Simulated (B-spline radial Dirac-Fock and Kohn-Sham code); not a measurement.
# K emission of Ra²⁺

System: the Ra²⁺ ion in the configuration [Xe] 4f14 5d10 6s2 6p6, inside a Watson sphere of charge -2 and radius 2.2 Å (a model of the Madelung potential; inside it an electron's potential energy is raised by 13.1 eV).

Level of theory: one-electron (LDA, Dirac) transition rates at Dirac-Fock energies; a B-spline atomic structure program.

```
line  multipole  energy (eV)  rate (s⁻¹)  share (%)
K-L1         M1      84670.3    9.51e+13     0.0824
K-L2         E1      85425.0    3.42e+16       29.6
K-L3         E1      88464.4    5.59e+16       48.5
K-M1         M1      99079.5    3.03e+13     0.0263
K-M2         E1      99418.9    6.28e+15       5.44
K-M3         E1     100117.3    1.23e+16       10.7
K-M4         E2     100658.5    2.03e+14      0.176
K-M5         E2     100801.2    2.37e+14      0.206
K-N2         E1     102844.7    1.54e+15       1.34
K-N3         E1     103024.0    3.11e+15       2.69
K-N4         E2     103267.6    5.74e+13     0.0498
K-N5         E2     103300.8    6.72e+13     0.0583
K-O2         E1     103709.9    3.48e+14      0.302
K-O3         E1     103748.9    6.95e+14      0.602
K-P2         E1     103892.5    5.88e+13     0.0510
K-P3         E1     103898.7    1.13e+14     0.0982
```

The listed lines hold 100.0 % of the radiative rate. The radiative width is 75.9 eV in the length form and 77.7 eV in the velocity form; the two differ because the transition energies are not eigenvalue differences of the potential that gave the orbitals. Kα2/Kα1 is 0.611 and Kβ/Kα is 0.279.

Values without a named source are computed, but for edge energies of neutral atoms, which are taken from tables.
